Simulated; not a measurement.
Species: hydroxy(trimethoxy)silane, C₃H₁₀O₄Si (charge 0, singlet). 
Coordinates optimised at B3LYP-D3(BJ)/def2-TZVP:
```
Si
O 1 1.6268
C 2 1.4205 1 124.93
H 3 1.0897 2 107.95 1 -175.21
H 3 1.0922 4 109.15 2 -120.71
H 3 1.0933 4 108.83 5 -118.80
O 1 1.6289 2 106.73 3 48.52
C 7 1.4206 1 124.71 2 -171.80
H 8 1.0897 7 107.96 1 175.11
H 8 1.0922 9 109.16 7 120.78
H 8 1.0935 9 108.82 10 118.69
O 1 1.6292 2 107.29 3 171.66
C 12 1.4216 1 124.22 2 -48.91
H 13 1.0896 12 107.94 1 178.38
H 13 1.0921 14 109.20 12 120.68
H 13 1.0935 14 108.84 15 118.73
O 1 1.6370 2 114.56 3 -69.69
H 17 0.9601 1 117.22 2 -82.16
```
Charge 0, spin multiplicity 1.

Total electronic energies in hartree. Valence correlation only, unless marked. Spin-orbit coupling is left out. Non-relativistic. CBS marks a two-point X^-3 extrapolation of the correlation energy; Hartree-Fock from the larger set. [CCSD(T)-MP2]/basis is that difference in the basis named.

```json
[
 {"level": "HF/cc-pV(D+d)Z", "program": "unnamed code", "energy (Eh)": "-708.00981"},
 {"level": "HF/aug-cc-pV(T+d)Z", "program": "unnamed code", "energy (Eh)": "-708.19375"},
 {"level": "HF/aug-cc-pV(Q+d)Z", "program": "unnamed code", "energy (Eh)": "-708.22460"},
 {"level": "RI-HF/cc-pV(T+d)Z", "program": "unnamed code", "energy (Eh)": "-708.18541"},
 {"level": "PBE/def2-TZVPD", "program": "unnamed code", "energy (Eh)": "-710.45035"},
 {"level": "B97M-V/def2-TZVPD", "program": "unnamed code", "energy (Eh)": "-710.92872"},
 {"level": "PBE0-D3(BJ)/def2-TZVPD", "program": "unnamed code + dftd3", "energy (Eh)": "-710.51346"},
 {"level": "PBE0-D4/def2-TZVP", "program": "unnamed code + dftd4", "energy (Eh)": "-710.51078"},
 {"level": "BHLYP-D4/def2-TZVPD", "program": "unnamed code + dftd4", "energy (Eh)": "-710.89661"},
 {"level": "r2SCAN0-D4/def2-TZVPD", "program": "unnamed code + dftd4", "energy (Eh)": "-710.79559"},
 {"level": "HSE06-D4/def2-TZVPD", "program": "unnamed code + dftd4", "energy (Eh)": "-710.48607"},
 {"level": "HSE06/def2-TZVPD", "program": "unnamed code", "energy (Eh)": "-710.47391"},
 {"level": "CAM-B3LYP/def2-TZVPD", "program": "unnamed code", "energy (Eh)": "-710.94753"},
 {"level": "B2PLYP-D3(BJ)/def2-TZVPD", "program": "unnamed code + dftd3", "energy (Eh)": "-710.68059"},
 {"level": "RPA@PBE/cc-pV(T+d)Z", "program": "unnamed code", "energy (Eh)": "?"},
 {"level": "MP2/STO-3G", "program": "unnamed code", "energy (Eh)": "-699.42676"},
 {"level": "MP2/cc-pV(D+d)Z", "program": "unnamed code", "energy (Eh)": "-709.26354"},
 {"level": "MP2/aug-cc-pV(T+d)Z", "program": "unnamed code", "energy (Eh)": "-709.81126"},
 {"level": "SCS-MP2/aug-cc-pV(T+d)Z", "program": "unnamed code", "energy (Eh)": "-709.79589"},
 {"level": "CCSD/6-31G", "program": "unnamed code", "energy (Eh)": "-708.54836"},
 {"level": "CCSD(T)/aug-cc-pV(T+d)Z", "program": "unnamed code", "energy (Eh)": "-709.91927"},
 {"level": "RI-MP2/CBS(cc-pV(T+d)Z,cc-pV(Q+d)Z)+[CCSD(T)-MP2]/cc-pV(D+d)Z", "program": "unnamed code", "energy (Eh)": "-710.1110"},
 {"level": "RI-MP2/CBS(aug-cc-pV(T+d)Z,aug-cc-pV(Q+d)Z)+[CCSD(T)-MP2]/aug-cc-pV(T+d)Z", "program": "unnamed code", "energy (Eh)": "-710.1253"}
]
```

Problem. Fill in the missing entries.

Solution. 
- RPA@PBE/cc-pV(T+d)Z, energy (Eh): -710.60870
